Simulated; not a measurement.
Consider the hydrogenolysis of the Si–N bond: `CN(C)[Si]N` + H₂ → `CN(C)[SiH]` + NH₃.

Gas-phase electronic energies from the program, PBE0-D4/def2-TZVP geometries. CCSD(T)/CBS is the MP2 limit (def2-TZVPP, def2-QZVPP) plus CCSD(T) − MP2 in def2-TZVPP, frozen cores. This one scheme is used for every species. Functionals use def2-TZVPP. HSE06 is defined as in plane-wave codes. One conformer a species, not always the lowest.

```json
{"level": "revPBE-D4", "ΔE (kJ/mol)": "71.4", "difference from CCSD(T)/CBS": "3.0"}
{"level": "r2SCANh-D4", "ΔE (kJ/mol)": "74.0", "difference from CCSD(T)/CBS": "5.6"}
{"level": "HSE06-D4", "ΔE (kJ/mol)": "67.4", "difference from CCSD(T)/CBS": "-1.0"}
{"level": "BHLYP-D4", "ΔE (kJ/mol)": "69.8", "difference from CCSD(T)/CBS": "1.4"}
{"level": "ωB97M-V", "ΔE (kJ/mol)": "71.5", "difference from CCSD(T)/CBS": "3.1"}
{"level": "B2PLYP", "ΔE (kJ/mol)": "66.9", "difference from CCSD(T)/CBS": "-1.5"}
{"level": "PBE", "ΔE (kJ/mol)": "63.5", "difference from CCSD(T)/CBS": "-4.9"}
{"level": "r2SCANh", "ΔE (kJ/mol)": "72.4", "difference from CCSD(T)/CBS": "4.0"}
{"level": "r2SCAN0", "ΔE (kJ/mol)": "71.2", "difference from CCSD(T)/CBS": "2.8"}
{"level": "RPA@PBE/def2-TZVPP", "ΔE (kJ/mol)": "58.6", "difference from CCSD(T)/CBS": "-9.8"}
{"level": "MP2/def2-TZVPP", "ΔE (kJ/mol)": "74.5", "difference from CCSD(T)/CBS": "6.1"}
{"level": "SCS-MP2/def2-TZVPP", "ΔE (kJ/mol)": "68.2", "difference from CCSD(T)/CBS": "-0.2"}
{"level": "CCSD/def2-TZVPP", "ΔE (kJ/mol)": "61.9", "difference from CCSD(T)/CBS": "-6.5"}
{"level": "MP2/def2-QZVPP", "ΔE (kJ/mol)": "76.8", "difference from CCSD(T)/CBS": "8.4"}
{"level": "MP2/CBS(def2)", "ΔE (kJ/mol)": "78.0", "difference from CCSD(T)/CBS": "9.6"}
{"level": "CCSD/CBS(def2)", "ΔE (kJ/mol)": "65.4", "difference from CCSD(T)/CBS": "-3.0"}
{"level": "CCSD(T)/CBS", "ΔE (kJ/mol)": "68.4", "difference from CCSD(T)/CBS": "0"}
```

Largest T1 diagnostic among the species: 0.015.

At CCSD(T), def2-SVP lies −14.8 kJ/mol from the extrapolated value and def2-TZVPP −3.5 kJ/mol. The D4 term adds +8.2 kJ/mol with B3LYP and +4.5 kJ/mol with PBE0; it sums over pairs of atoms, weighted by their polarisabilities, and B3LYP, whose exchange is more repulsive, gets the larger term.

B3LYP here is the variant with VWN-RPA as its local correlation; programs differ in this.

CCSD(T)/CBS has its own doubt, a few kJ/mol and more with outer-core shells, so smaller differences from it don't rank the levels.

Wall-clock times of runs on species here (2 to 13 atoms): revPBE-D4/def2-TZVPP single point (4 runs), 0.1 to 2.6 s each on 2 to 4 threads; CCSD(T)/def2-SVP single point (4 runs), 0.1 to 9 s each on 2 to 4 threads; r2SCANh-D4/def2-TZVPP single point (4 runs), 0.2 to 7 s each on 2 to 4 threads; wB97M-V/def2-TZVPP single point (4 runs), 0.15 to 16 s each on 2 to 4 threads; MP2/def2-QZVPP single point (2 runs), 16 to 35 s each on 4 threads; PBE0-D4/def2-TZVP vibrational analysis (4 runs), 0.15 s to 3.4 min each on 2 to 4 threads. They ran on various AMD EPYC and Arm Neoverse processors (where recorded). Some hosts were shared with other jobs. The program was a development build.
